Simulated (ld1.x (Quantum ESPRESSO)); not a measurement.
revPBE PAW dataset for curium, scalar-relativistic all-electron reference.

ld1.x (Quantum ESPRESSO) 7.5 was run on this input:

```
&input
   title='Cm', zed=96., rel=1, dft='REVPBE', iswitch=3,
   config='[Rn] 5f7 6d1 7s2 7p0',
   nld=4, rlderiv=3.80, eminld=-4.0, emaxld=5.0, deld=0.02
 /
 &inputp
   pseudotype=3, lpaw=.true., tm=.true., lloc=-1, rcloc=3.10,
   nlcc=.true., new_core_ps=.true., rcore=1.10,
   which_augfun='PSQ', rmatch_augfun_nc=.true.,
   file_pseudopw='Cm.UPF', file_wfcaegen='ae.wfc', file_wfcncgen='nc.wfc', file_beta='beta', file_chi='chi', file_wfcusgen='us.wfc'
 /
8
7S  1  0   2.00   0.00  3.20  3.50  0.0
7S  1  0   0.00   0.35  3.20  3.50  0.0
6P  2  1   6.00   0.00  2.40  2.95  0.0
7P  3  1   0.00   0.00  2.40  2.95  0.0
6D  3  2   1.00   0.00  2.70  2.95  0.0
6D  3  2   0.00   2.40  2.70  2.95  0.0
5F  4  3   7.00   0.00  0.95  1.15  0.0
5F  4  3   0.00   2.95  0.95  1.15  0.0
 &test
   configts(1)='5f7 6p6 6d1 7s2 7p0'
 /
```

Command:

```bash
ld1.x < Cm.in > Cm.out
```

Resulting log (shortened: banner, matrices, multipoles, cross overlaps and the repeated all-electron block are left out):

```
Program LD1 v.7.5
     --------------------------- All-electron run ----------------------------

     Cm
     scalar relativistic calculation

     atomic number is 96.00
     dft =REVPBE   lsd =0 sic =0 latt =0  beta=0.20 tr2=1.0E-14
     Exchange-correlation= REVPBE
                           (   1   4   4   4   0   0   0)
     mesh =1295 r(mesh) = 100.54967 a.u. xmin = -7.00 dx = 0.01250
     1 Ry =  13.60569312 eV, c = 137.03599908

     n l     nl                  e(Ry)          e(Ha)          e(eV)
     1 0     1S 1( 2.00)     -9480.4847     -4740.2424   -128988.5659
     2 0     2S 1( 2.00)     -1802.2448      -901.1224    -24520.7896
     2 1     2P 1( 6.00)     -1471.7429      -735.8715    -20024.0825
     3 0     3S 1( 2.00)      -461.4533      -230.7267     -6278.3922
     3 1     3P 1( 6.00)      -370.7271      -185.3635     -5043.9985
     4 0     4S 1( 2.00)      -120.7171       -60.3586     -1642.4401
     4 1     4P 1( 6.00)       -91.1635       -45.5818     -1240.3428
     3 2     3D 1(10.00)      -297.6599      -148.8300     -4049.8696
     5 0     5S 1( 2.00)       -27.5092       -13.7546      -374.2813
     5 1     5P 1( 6.00)       -18.1886        -9.0943      -247.4685
     4 2     4D 1(10.00)       -63.3712       -31.6856      -862.2096
     6 0     6S 1( 2.00)        -4.1181        -2.0591       -56.0299
     5 2     5D 1(10.00)        -8.8956        -4.4478      -121.0302
     4 3     4F 1(14.00)       -34.5642       -17.2821      -470.2693
     6 1     6P 1( 6.00)        -1.9059        -0.9530       -25.9314
     5 3     5F 1( 7.00)        -0.4985        -0.2493        -6.7829
     6 2     6D 1( 1.00)        -0.1438        -0.0719        -1.9565
     7 0     7S 1( 2.00)        -0.3284        -0.1642        -4.4680
     7 1     7P 1( 0.00)        -0.0805        -0.0402        -1.0947

     final scf error:  5.1E-15 reached in  29 iterations

     Etot =  -62452.502879 Ry,  -31226.251440 Ha, -849709.588936 eV

     Ekin =   75035.224978 Ry,   37517.612489 Ha, 1020906.244464 eV
     Encl = -159530.623240 Ry,  -79765.311620 Ha,-2170524.703518 eV
     Eh   =   23064.093066 Ry,   11532.046533 Ha,  313802.972418 eV
     Exc  =   -1021.197684 Ry,    -510.598842 Ha,  -13894.102300 eV

     normalization and overlap integrals

     s(1S/1S) =  1.000000  <r> =   0.0128  <r2> =    0.0002  r(max) =   0.0075
     s(2S/2S) =  1.000000  <r> =   0.0536  <r2> =    0.0034  r(max) =   0.0450
     s(2P/2P) =  1.000000  <r> =   0.0507  <r2> =    0.0031  r(max) =   0.0392
     s(3S/3S) =  1.000000  <r> =   0.1385  <r2> =    0.0220  r(max) =   0.1285
     s(3P/3P) =  1.000000  <r> =   0.1439  <r2> =    0.0240  r(max) =   0.1318
     s(4S/4S) =  1.000000  <r> =   0.2986  <r2> =    0.1006  r(max) =   0.2860
     s(4P/4P) =  1.000000  <r> =   0.3237  <r2> =    0.1189  r(max) =   0.3082
     s(3D/3D) =  1.000000  <r> =   0.1312  <r2> =    0.0201  r(max) =   0.1079
     s(5S/5S) =  1.000000  <r> =   0.6128  <r2> =    0.4196  r(max) =   0.5831
     s(5P/5P) =  1.000000  <r> =   0.6924  <r2> =    0.5378  r(max) =   0.6526
     s(4D/4D) =  1.000000  <r> =   0.3351  <r2> =    0.1291  r(max) =   0.3082
     s(6S/6S) =  1.000000  <r> =   1.3435  <r2> =    2.0164  r(max) =   1.2345
     s(5D/5D) =  1.000000  <r> =   0.8044  <r2> =    0.7343  r(max) =   0.7303
     s(4F/4F) =  1.000000  <r> =   0.3275  <r2> =    0.1250  r(max) =   0.2653
     s(6P/6P) =  1.000000  <r> =   1.6811  <r2> =    3.1864  r(max) =   1.4891
     s(5F/5F) =  1.000000  <r> =   1.2299  <r2> =    1.8726  r(max) =   0.9145
     s(6D/6D) =  1.000000  <r> =   3.2162  <r2> =   12.7389  r(max) =   2.2494
     s(7S/7S) =  1.000000  <r> =   3.8347  <r2> =   16.6977  r(max) =   3.2728
     s(7P/7P) =  1.000000  <r> =   6.1252  <r2> =   43.6319  r(max) =   4.8218

     ------------------------ End of All-electron run ------------------------

     --------------------- Generating PAW atomic setup --------------------

      Generating local potential from pseudized AE potential:
      Matching radius rcloc =   3.1000

      Local pseudo, rcloc= 3.113 Estimated cut-off energy=     2.53 Ry

      Computing core charge for nlcc:

       r > 1.10 : true rho core
      Core charge pseudized with two Bessel functions
      Integrated core pseudo-charge :  25.51
      Wfc-us  7S rcutus= 3.528  Estimated cut-off energy=     3.68 Ry
      Wfc-us  7S rcutus= 3.528  Estimated cut-off energy=     5.05 Ry
      Wfc-us  6P rcutus= 2.961  Estimated cut-off energy=    10.00 Ry
      Wfc-us  7P rcutus= 2.961  Estimated cut-off energy=    18.62 Ry
      Wfc-us  6D rcutus= 2.961  Estimated cut-off energy=    12.95 Ry
      Wfc-us  6D rcutus= 2.961  Estimated cut-off energy=    24.79 Ry
      Wfc-us  5F rcutus= 1.145  Estimated cut-off energy=   118.38 Ry
      Wfc-us  5F rcutus= 1.145  Estimated cut-off energy=   132.43 Ry

     Required augmentation: PSQ   radius:    3.500000
      Problem with multipole  5  2:  6  2 l3=  4     -0.0000118

     Q pseudized with Bessel functions
     Expected ecutrho=     696.0799 due to l1=  3   l2=  3

     Estimated PAW energy =-1138.553866 Ryd

     ------------------- End of pseudopotential generation -------------------

     Computing logarithmic derivative in   3.77886
     Computing logarithmic derivative in   3.77886
     Computing the partial wave expansion
     R is outside the sphere for l=    0 j= 0.00
     R is outside the sphere for l=    0 j= 0.00
     R is outside the sphere for l=    1 j= 0.00
     R is outside the sphere for l=    1 j= 0.00
     R is outside the sphere for l=    2 j= 0.00
     R is outside the sphere for l=    2 j= 0.00
     R is outside the sphere for l=    3 j= 0.00
     R is outside the sphere for l=    3 j= 0.00

     ---------------------- Testing the pseudopotential ----------------------

     Cm
     scalar relativistic calculation

     atomic number is 96.00   valence charge is 16.00
     dft = SLA  PW   REVX PBC   lsd =0 sic =0 latt =0  beta=0.20 tr2=1.0E-14
     mesh =1295 r(mesh) = 100.54967 xmin = -7.00 dx = 0.01250

     n l     nl             e AE (Ry)        e PS (Ry)    De AE-PS (Ry)
     4 3     5F   1( 7.00)       -0.49853       -0.49853        0.00000
     2 1     6P   1( 6.00)       -1.90592       -1.90592       -0.00000
     3 2     6D   1( 1.00)       -0.14380       -0.14380        0.00000
     1 0     7S   1( 2.00)       -0.32839       -0.32839        0.00000
     3 1     7P   1( 0.00)       -0.08046       -0.08046       -0.00000

     eps = 4.3E-15  iter =  2

     Etot =  -62452.502879 Ry,  -31226.251440 Ha, -849709.588936 eV
     Etotps = -1138.553866 Ry,    -569.276933 Ha,  -15490.814502 eV

     Ekin =     333.399478 Ry,     166.699739 Ha,    4536.130992 eV
     Encl =    -584.227918 Ry,    -292.113959 Ha,   -7948.825766 eV
     Ehrt =     133.472257 Ry,      66.736129 Ha,    1815.982574 eV
     Ecxc =   -1021.197684 Ry,    -510.598842 Ha,  -13894.102302 eV
     (Ecc =     -70.004737 Ry,     -35.002369 Ha,    -952.462973 eV)

     ---------------------- End of pseudopotential test ----------------------
```

Generation and configuration tests took about 3.5 s on one core of a shared server CPU.
